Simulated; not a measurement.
A set of 12 reactions (redistribution), with CCSD(T)/CBS values in kJ/mol:

| reaction | ΔE |
| --- | --- |
| `[OH][Al]([F])[CH2][SiH3]` + `CO[SiH](C)N` → `[NH2][Al]([OH])[CH2][SiH3]` + `CO[SiH](C)F` | 3.4 |
| `C[S][Sn][OH]` + `[F][In]([SH])[O][SiH3]` → `C[S][Sn][O][SiH3]` + `[OH][In]([F])[SH]` | -8.7 |
| `NC[SiH2]S[SiH3]` + `C=C[SiH](F)F` → `C=C[SiH2]CN` + `F[SiH](F)S[SiH3]` | 12.8 |
| `[CH3][In]([NH2])[O][SiH3]` + `C#[C][GeH2][CH3]` → `C#[C][GeH2][SiH3]` + `C[O][In]([CH3])[NH2]` | 190.8 |
| `C[O][GeH2][C]#N` + `[Cl][SnH2][I]` → `C[O][GeH2][I]` + `N#[C][SnH2][Cl]` | 32.0 |
| `N[Si](N)(Cl)Cl` + `N[SiH2][O][SnH3]` → `N[SiH2]O[Si](N)(Cl)Cl` + `[NH2][SnH3]` | -10.3 |
| `CBP` + `C#C[SiH2]B(C)F` → `CBB(C)F` + `C#C[SiH2]P` | 11.5 |
| `C[S][Ge][Cl]` + `OB(F)Br` → `C[S][Ge][OH]` + `FB(Cl)Br` | 98.5 |
| `[SiH3][SiH]1[SiH2]S1` + `[OH][GeH2][CH2]Cl` → `Cl[SiH]1[SiH2]S1` + `[OH][GeH2][CH2][SiH3]` | -158.0 |
| `F[BH][SnH2][SiH3]` + `OCN[SiH2]O` → `O[SiH2][SnH2][SiH3]` + `OCNBF` | -96.1 |
| `[OH][Zr]([OH])([F])[F]` + `C#C[SiH]1CS1` → `C#[C][Zr]([OH])([OH])[F]` + `F[SiH]1CS1` | 50.7 |
| `B[SiH](Cl)Br` + `[GeH3][SnH3]` → `B[SiH](Cl)[SnH3]` + `[GeH3][Br]` | 30.7 |

Gas-phase electronic energies from the program, PBE0-D4/def2-TZVP geometries. CBS: MP2 limit from def2 TZ/QZ plus the TZ coupled-cluster correction, frozen cores. Functionals use def2-TZVPP. B3LYP here is the variant with VWN-RPA as its local correlation; programs differ in this. Elements past krypton have def2 core potentials. For Br, Ge, I, In, Sn, Zr outer-core shells are correlated without core-valence functions, which leaves a few kJ/mol of doubt a bond. Scalar relativity is left out up to krypton. One conformer a species, not always the lowest. Close contacts that the SMILES don't draw, and that count in the energies: Br···B 2.50 Å in `B[SiH](Cl)Br`.

**Question.** Give the mean, mean absolute and largest difference (level minus CCSD(T)/CBS, kJ/mol) for: PBE-D4, r2SCAN-D4, PBE0-D4, B3LYP-D4, ωB97X-V, ωB97M-V, PBE, r2SCAN, B3LYP, HF/def2-TZVPP, MP2/def2-TZVPP, CCSD/def2-TZVPP, SCS-MP2/def2-QZVPP, MP2/CBS(def2). (Best estimate.)

**Answer.** Computed: 
```
             level  mean  mean absolute  largest
            PBE-D4  -1.8            8.0    -30.5
         r2SCAN-D4  -1.0            3.6     -9.6
           PBE0-D4  -1.2            5.7    -19.3
          B3LYP-D4  -0.7            3.8    -11.4
           ωB97X-V  -0.2            2.8     -8.8
           ωB97M-V  -1.0            1.6     -4.6
               PBE  -1.9            7.9    -30.8
            r2SCAN  -1.0            3.5     -9.7
             B3LYP  -0.9            3.7    -11.7
     HF/def2-TZVPP   1.4            7.6     22.6
    MP2/def2-TZVPP  -1.3            4.1     12.5
   CCSD/def2-TZVPP  -1.0            2.1     -6.3
SCS-MP2/def2-QZVPP  -0.2            2.6     11.5
     MP2/CBS(def2)   0.1            3.5     12.5
```

The largest T1 diagnostic in the set is 0.017, for `C#[C][Zr]([OH])([OH])[F]` (customary mark 0.02).

CCSD(T)/CBS is a level of theory with its own doubt, and the functionals carry their triple-zeta basis error, so these figures describe this set and don't rank the functionals.

Wall-clock times of runs on species here (4 to 14 atoms): PBE-D4/def2-TZVPP single point (48 runs), 0.75 to 16 s each on 2 to 4 threads, plus one NVIDIA H100 GPU for 6 of the runs; B3LYP-D4/def2-TZVPP single point (48 runs), 1.1 to 29 s each on 2 to 4 threads, plus one NVIDIA H100 GPU for 6 of the runs; wB97X-V/def2-TZVPP single point (48 runs), 2.3 to 36 s each on 2 to 4 threads, plus one NVIDIA H100 GPU for 6 of the runs; CCSD(T)/def2-QZVPP single point (2 runs), 9.5 to 15 s each on one NVIDIA H100 GPU, with 2 threads; PBE0-D4/def2-TZVP relaxation (48 runs), 4.6 s to 3.9 min each on 2 to 4 threads, plus one NVIDIA H100 GPU for 7 of the runs; PBE0-D4/def2-TZVP vibrational analysis (32 runs), 21 s to 11 min each on 2 to 4 threads, plus one NVIDIA H100 GPU for 2 of the runs. They ran on various AMD EPYC, Arm Neoverse and Intel Xeon processors (where recorded). Some hosts and some GPUs were shared, and the program was a development build.
